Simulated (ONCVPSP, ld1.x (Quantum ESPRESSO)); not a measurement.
# Pseudopotentials across the periodic table

Generated with ld1.x 7.5 (TM, RRKJ, ultrasoft, PAW), atompaw 4.2 or ONCVPSP 4.0.1. The cutoff is in Ry: for ld1.x and atompaw files where the sum of valence levels is converged to 10 mRy in a Bessel basis, for ONCV files where the hardest occupied wave has 1 mHa per electron of residual kinetic energy. The error is the largest all-electron minus pseudo excitation energy over each file’s own four to seven test configurations (ionisations up to +4, promotions, holes and added fractions of an electron), all of which were solved. The labels leave out finer settings (local radius, basis sizes, second energies), which also bear on the numbers. Spin-polarised tests are not counted. The rows are a selection from randomly drawn settings: files with unsolved tests, undetermined cutoffs or missed reference levels are left out.

A true bound ghost makes a file unfit for plane-wave use even where its test errors are small: the radial tests pick states by their node count and pass the ghost by.

| element | potential | cutoff (Ry) | largest error (meV) | bound ghosts |
| --- | --- | --- | --- | --- |
| K | ONCV, PBE, fully relativistic, rc 2.00/1.45/1.95 (spd), local smoothed, core correction yes, reference 3s2 3p6 4s0.5, qcut 4.8/6.5/5.8, projectors 2/2/2 | 23 | -0.1 | none |
| Se | ONCV, PBE, scalar-relativistic, rc 0.95/1.15/1.05/0.95 (spdf), local smoothed, core correction yes, reference 3s2 3p6 3d10 4s2 4p2.5, qcut 16.4/14.2/17.5/10, projectors 2/2/3/2 | 235 | +147 | none |
| Os | ONCV, PBE, scalar-relativistic, rc 1.70/1.10/1.64/2.30 (spdf), local smoothed, core correction no, reference 5s2 5p6 5d5, qcut 5.8/8.4/7/5.4, projectors 3/2/2/1 | 71 | +23 | s |
| Pt | ONCV, PBEsol, fully relativistic, rc 1.50/1.60/1.80 (spd), local smoothed, core correction yes, reference 5s2 5p6 5d9 6s1, qcut 7.7/8/7, projectors 2/2/1 | 48 | -7.2 | none |
| Fr | TM, PBE, non-relativistic, rc 3.25/4.20/4.20 (spd), local d, core correction yes, reference 6d0 7s0.75 7p0.25 | 8 | -13 | s |

(1) Fill in the row for Mo: ONCV, BLYP, scalar-relativistic, rc 1.60/1.95/1.90 (spd), local smoothed, core correction yes, reference 4s2 4p6 4d5 5s0.75, qcut 9.5/6.5/8.2, projectors 2/2/2.

(2) Fill in the row for Rh: ONCV, LDA (Perdew-Wang 92), scalar-relativistic, rc 1.65/1.10/1.95 (spd), local smoothed, core correction yes, reference 4s2 4p6 4d8 5s1, qcut 8.3/6.3/9.7, projectors 2/1/1.

Results:

(1) cutoff 51 Ry, largest error -2.6 meV, bound ghosts: none.

(2) cutoff 212 Ry, largest error +41 meV, bound ghosts: none.

Timing: 7 timed runs behind this took 2.5 to 10 s of wall time each (median 6.2 s), on one thread (processor not recorded).
